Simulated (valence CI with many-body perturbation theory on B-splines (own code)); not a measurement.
**Level structure of Fl LXXV**

Method: relativistic CI+MBPT: four valence electrons over a frozen Dirac-Fock core [Kr], a basis of 7 s, 7 p, 8 d, 6 f, 4 g, 1 h functions for each j, with the one-electron correlation potential Σ1, the two-electron term Σ2, the three-electron term Σ3, Breit, model QED; selected CI, second order for the rest, scaled by the run's own slope (own B-spline code, finite nucleus).

No measured spectrum was set against this ion. As an estimate, large intervals hold to a few tenths of a per cent, small ones and those within an open d or f shell to about a per cent. Excitations out of the core, of the other parity, are not computed and may begin above about 260 eV (a cautious bound); beyond it only levels of the ground parity were kept, without lifetimes. The start configuration was taken from a lighter ion of the sequence.

Levels 1 to 22 of 22, with energies above the lowest level, (4d3/2^4) J=0. "Leading %" is the weight of the configuration and term that name the level; weights of strongly mixed levels are sums over their largest components and can fall short. In the jj column 3d3/2^4 stands for four electrons in 3d with j = 3/2.

| No. | Configuration | Term | J | E (eV) | Leading % | g | Leading jj |
| --- | --- | --- | --- | --- | --- | --- | --- |
| 1 | 4d4 | 3P | 0 | 0.00 | 62 |  | 4d3/2^4 (100 %) |
| 2 | 4d4 | 5D | 1 | 166.52 | 51 | 1.489 | 4d3/2^3 4d5/2 (100 %) |
| 3 | 4d4 | 1G | 4 | 175.39 | 28 | 1.041 | 4d3/2^3 4d5/2 (100 %) |
| 4 | 4d4 | 1D | 2 | 178.48 | 22 | 1.158 | 4d3/2^3 4d5/2 (100 %) |
| 5 | 4d4 | 3F | 3 | 180.41 | 33 | 1.078 | 4d3/2^3 4d5/2 (100 %) |
| 6 | 4d4 | 5D | 2 | 338.68 | 63 | 1.361 | 4d3/2^2 4d5/2^2 (100 %) |
| 7 | 4d4 | 5D | 0 | 339.48 | 68 |  | 4d3/2^2 4d5/2^2 (100 %) |
| 8 | 4d4 | 3H | 4 | 341.91 | 41 | 1.121 | 4d3/2^2 4d5/2^2 (100 %) |
| 9 | 4d4 | 5D | 3 | 343.14 | 46 | 1.194 | 4d3/2^2 4d5/2^2 (99 %) |
| 10 | 4d4 | 3H | 5 | 345.62 | 65 | 1.078 | 4d3/2^2 4d5/2^2 (100 %) |
| 11 | 4d4 | 1I | 6 | 348.06 | 58 | 1.056 | 4d3/2^2 4d5/2^2 (100 %) |
| 12 | 4d4 | 3D | 1 | 349.92 | 48 | 1.003 | 4d3/2^2 4d5/2^2 (100 %) |
| 13 | 4d4 | 3F | 3 | 351.02 | 45 | 1.024 | 4d3/2^2 4d5/2^2 (100 %) |
| 14 | 4d4 | 3G | 4 | 352.41 | 48 | 1.028 | 4d3/2^2 4d5/2^2 (100 %) |
| 15 | 4d4 | 3F | 2 | 353.58 | 35 | 1.055 | 4d3/2^2 4d5/2^2 (100 %) |
| 16 | 4d4 | 3F | 2 | 362.53 | 57 | 0.940 | 4d3/2^2 4d5/2^2 (100 %) |
| 17 | 4d4 | 3F | 4 | 366.12 | 63 | 1.160 | 4d3/2^2 4d5/2^2 (100 %) |
| 18 | 4d4 | 1D | 2 | 376.21 | 58 | 1.064 | 4d3/2^2 4d5/2^2 (99 %) |
| 19 | 4d4 | 1S | 0 | 389.27 | 64 |  | 4d3/2^2 4d5/2^2 (99 %) |
| 20 | 4d4 | 5D | 4 | 514.80 | 45 | 1.182 | 4d3/2 4d5/2^3 (100 %) |
| 21 | 4d4 | 5D | 3 | 515.34 | 41 | 1.246 | 4d3/2 4d5/2^3 (100 %) |
| 22 | 4d4 | 3D | 1 | 519.04 | 38 | 1.102 | 4d3/2 4d5/2^3 (100 %) |

The ionisation energy to 4d3 2D_3/2 of the next ion comes out as 5884.4 eV. All 22 levels together are meant to be complete up to 260.15 eV.

Cost: the calculation behind this needed 40 s of wall time on one thread of Intel Xeon at 2.3 GHz. The host was shared with other jobs.
